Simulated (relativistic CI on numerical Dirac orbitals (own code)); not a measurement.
Radial Dirac CI calculation of Pt33+: levels, rates and radial parameters.

Command:

```sh
python run_levels.py task.json out
```

Input:

```
atom Pt  Z=78  charge=33  electrons=45
nucleus A=195  rms_radius_fm=5.4270
hamiltonian dirac-coulomb  breit=on  qed=on  c_scale=1
orbitals kli  potential=per-configuration
slater_scale 1
correlation none
mixing on
configurations
  [Kr] 4d9
  [Kr] 4d8 4f
  [Ar] 3d10 4s2 4p5 4d10
  [Kr] 4d7 4f2
  [Ar] 3d10 4s 4p6 4d10
  [Ar] 3d10 4s2 4p5 4d9 4f
  [Ar] 3d10 4s 4p6 4d9 4f
  [Ar] 3d10 4s2 4p4 4d9 4f2
  [Kr] 4d8 5s
  [Kr] 4d7 4f 5s
  [Ar] 3d10 4s2 4p5 4d8 4f2
  [Ar] 3d10 4s2 4p4 4d10 4f
  [Kr] 4d8 5p
  [Kr] 4d7 4f 5p
  [Ar] 3d10 4p6 4d9 4f2
  [Kr] 4d8 5d
  [Ar] 3d10 4s 4p6 4d8 4f2
  [Ar] 3d10 4s 4p5 4d10 4f
  [Kr] 4d7 5s2
  [Ar] 3d10 4s2 4p5 4d9 5s
  [Ar] 3d10 4s2 4p5 4d8 4f 5s
  [Ar] 3d10 4s2 4p4 4d10 5s
  [Kr] 4d8 5f
  [Kr] 4d7 5s 5p
  [Ar] 3d10 4s2 4p5 4d8 4f 5p
  [Ar] 3d10 4s2 4p4 4d10 5p
  [Ar] 3d10 4s2 4p5 4d9 5p
  [Ar] 3d10 4p6 4d10 4f
  [Kr] 4d7 5p2
  [Kr] 4d8 5g
  [Ar] 3d10 4s 4p6 4d8 4f 5s
  [Ar] 3d10 4s 4p5 4d10 5s
  [Ar] 3d10 4s 4p5 4d9 4f2
  [Kr] 4d8 6s
  [Ar] 3d10 4s2 4p5 4d8 5s2
  [Ar] 3d10 4s2 4p4 4d9 4f 5s
  [Ar] 3d10 4s2 4p5 4d9 5d
  [Ar] 3d10 4s 4p6 4d9 5s
  [Kr] 4d8 6p
  [Ar] 3d10 4s 4p6 4d8 4f 5p
end
```

Hardware: one thread of Neoverse-V2, on a shared host. Rates were computed among at most 200 levels.

Question: How large is the problem, and how long does it take?

Answer: 15921 determinants at the lowest M give 15921 levels; 292 SCF iterations in all; about 38 s of CPU and 0.97 GiB at the peak.
